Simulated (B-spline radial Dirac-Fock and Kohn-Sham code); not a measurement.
**Compton profile of Po³²⁺**

System: Po³²⁺, configuration [Kr] 4d10 4f6.

Input of the calculation (task.json; shells as n, l, electrons):

```json
{"items": [{
  "Z": 84,
  "q": 32,
  "cfg": [[1, 0, 2], [2, 0, 2], [2, 1, 6], [3, 0, 2], [3, 1, 6], [3, 2, 10], [4, 0, 2], [4, 1, 6], [4, 2, 10], [4, 3, 6]],
  "A": 209,
  "rrms": 5.5628,
  "do": ["scatter"],
  "s": [0.0, 0.05, 0.1, 0.15, 0.2, 0.25, 0.3, 0.35, 0.4, 0.45, 0.5, 0.6, 0.7, 0.8, 0.9, 1.0, 1.1, 1.2, 1.4, 1.6, 1.8, 2.0, 2.5, 3.0, 3.5, 4.0, 5.0, 6.0],
  "pz": [0, 0.1, 0.2, 0.3, 0.4, 0.5, 0.6, 0.8, 1.0, 1.2, 1.4, 1.6, 1.8, 2.0, 2.5, 3.0, 4.0, 5.0, 7.0, 10.0, 15.0, 20.0, 30.0, 40.0, 60.0, 100.0],
  "hv_scatter": [5000, 8047.8, 17479.3, 30000, 50000, 100000, 200000, 500000]
}]}
```

Command: `python xray_run.py task.json out`

These are calculated numbers from a radial atomic solver; the model is the impulse approximation on Dirac-Fock orbitals of the configuration average with a finite nucleus. pz is in atomic units of momentum; subshell profiles are per electron, for a selection of subshells; open shells are spread over both j values by their weights.

```
 pz   J total   J 2p1/2   J 4d5/2   J 4f5/2   J 4f7/2
  0     2.510    0.0147    0.0640    0.0486    0.0490
0.5     2.504    0.0147    0.0640    0.0486    0.0490
0.6     2.501    0.0147    0.0640    0.0486    0.0490
0.8     2.494    0.0147    0.0640    0.0486    0.0490
  1     2.485    0.0147    0.0640    0.0486    0.0490
1.2     2.473    0.0147    0.0640    0.0486    0.0490
1.4     2.460    0.0147    0.0640    0.0486    0.0490
1.6     2.444    0.0147    0.0639    0.0486    0.0490
1.8     2.426    0.0147    0.0639    0.0486    0.0490
  2     2.406    0.0147    0.0638    0.0486    0.0490
2.5     2.345    0.0147    0.0635    0.0486    0.0490
  3     2.270    0.0147    0.0627    0.0485    0.0489
  4     2.077    0.0147    0.0591    0.0480    0.0484
  5     1.843    0.0147    0.0519    0.0464    0.0467
  7     1.354    0.0146    0.0310    0.0388    0.0388
 10    0.8358    0.0144   0.00859    0.0220    0.0218
 15    0.4450    0.0134   0.00287   0.00569   0.00550
 20    0.2599    0.0117   0.00244   0.00132   0.00125
 30    0.1033   0.00749  0.000687  8.70e-05  7.93e-05
 40   0.04866   0.00414  0.000149  8.57e-06  7.48e-06
 60   0.01568   0.00114  9.47e-06    < 1e-6    < 1e-6
100  0.003458  0.000125    < 1e-6    < 1e-6    < 1e-6
```

J(0) = 2.510. The 4d5/2 subshell gives the largest part, 15 %.

Mean momentum ⟨p⟩ by subshell (a.u.): 1s1/2 94.3, 2s1/2 33.6, 2p1/2 44.0, 2p3/2 37.2, 3s1/2 16.9, 3p1/2 20.2, 3p3/2 18.2, 3d3/2 21.8, 3d5/2 21.2, 4s1/2 9.41, 4p1/2 10.6, 4p3/2 9.82, 4d3/2 11.1, 4d5/2 10.8, 4f5/2 11.9, 4f7/2 11.8.
